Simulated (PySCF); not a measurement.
Ga(H)(Cl)2(SH2) (Cl2GaH3S), SMILES S.[GaH]([Cl])[Cl] (of its parts, which are bonded in the computed structure), neutral, multiplicity 1.

Geometry optimised at r2SCAN-D4/def2-SVP. The structure was generated by enumeration; whether it is a known compound was not checked.

These are PySCF with PBE/def2-TZVP values and carry that method's errors.

Symmetry labels are those of the subgroup Cs that the program uses (full group Cs).

### Question
List the valence orbital energies around the gap with their symmetry. (The exact figures need the calculation; the answer reports its results.)

### Answer

| orbital | symmetry | energy (eV) |
|---|---|---|
| HOMO−7 | A' | -10.58 |
| HOMO−6 | A' | -8.76 |
| HOMO−5 | A" | -8.72 |
| HOMO−4 | A' | -8.58 |
| HOMO−3 | A" | -7.42 |
| HOMO−2 | A' | -7.39 |
| HOMO−1 | A" | -7.19 |
| HOMO | A' | -7.19 |
| LUMO | A" | -1.87 |
| LUMO+1 | A' | -1.51 |
| LUMO+2 | A' | -0.99 |
| LUMO+3 | A' | -0.82 |
